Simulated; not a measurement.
Co(NCS)2(THF)2 (C₁₀H₁₆CoN₂O₂S₂). Charge 0, multiplicity 2. Geometry PBE-D4/def2-SVP, basis def2-TZVP.

```
atom   x (Å)   y (Å)   z (Å)
 Co1   0.165   1.103   0.061
  N2   0.728   2.130   1.446
  C3   1.257   2.543   2.443
  S4   1.939   3.068   3.806
  N5  -0.054   2.394  -1.194
  C6  -0.423   3.050  -2.132
  S7  -0.899   3.898  -3.417
  O8  -0.845  -0.169  -1.085
  C9  -0.058  -0.727  -2.182
 C10  -1.082  -1.075  -3.255
 C11  -2.120   0.044  -3.081
 C12  -2.183   0.198  -1.566
 H13   0.506  -1.588  -1.774
 H14   0.653   0.052  -2.533
 H15  -0.631  -1.097  -4.266
 H16  -1.533  -2.071  -3.059
 H17  -1.768   0.989  -3.545
 H18  -3.107  -0.206  -3.516
 H19  -2.399   1.227  -1.226
 H20  -2.896  -0.510  -1.092
 O21   0.744  -0.523   1.045
 C22  -0.191  -0.947   2.086
 C23   0.670  -1.690   3.101
 C24   1.990  -0.906   3.035
 C25   2.121  -0.614   1.544
 H26  -0.972  -1.559   1.595
 H27  -0.653  -0.040   2.530
 H28   0.213  -1.690   4.109
 H29   0.818  -2.746   2.791
 H30   1.917   0.044   3.604
 H31   2.854  -1.476   3.426
 H32   2.632   0.339   1.316
 H33   2.607  -1.443   0.986
```

| run | HOMO (eV) | LUMO (eV) |
| --- | --- | --- |
| A | -4.58 | -4.02 |
| B | -4.46 | -3.86 |
| C | -6.05 | -2.20 |
| D | -5.08 | -3.45 |

Single mean-field runs in def2-TZVP are fitted with def2-universal-jkfit. At PBE0-D4/def2-TZVP a quartet of charge 0 lies 1.17 eV below the doublet, each at its own geometry.

HOMO and LUMO are taken over both spins.

Problem. The runs used B97M-V, BLYP, PBE, PBE0. Estimate which is which.

Solution. A PBE (0 % exact exchange); B BLYP (0 % exact exchange); C PBE0 (25 % exact exchange); D B97M-V (0 % exact exchange). Exact exchange lowers occupied and raises empty levels; among semilocal functionals meta-GGAs tend to open the gap a little, and such runs are hard to tell apart. The gap grows from 0.56 eV (PBE) to 3.84 eV (PBE0). At PBE0-D4/def2-TZVP, B97M-V/def2-TZVP the charge 0 doublet is spin-contaminated (final ⟨S²⟩ up to 0.90, 0.75 for a pure state).

Run times: 4 timed runs behind this (inputs of 33 atoms) took 9.5 to 47 s of wall time each, on one NVIDIA H100 GPU, with 2 threads of AMD EPYC 7R13. For example: PBE-D4/def2-TZVP single point, 9.5 s; PBE0-D4/def2-TZVP single point, 41 s; B97M-V/def2-TZVP single point, 47 s. Launch command: `dft run in.yaml --threads 2 --pin off --events-out ev --progress --plain --max-ram 32768MiB --backend cuda --devices 0, --max-vram 18GiB`. The times give a sense of scale, and aren't a controlled comparison. The hosts and some GPUs were shared, and the program was a development build.
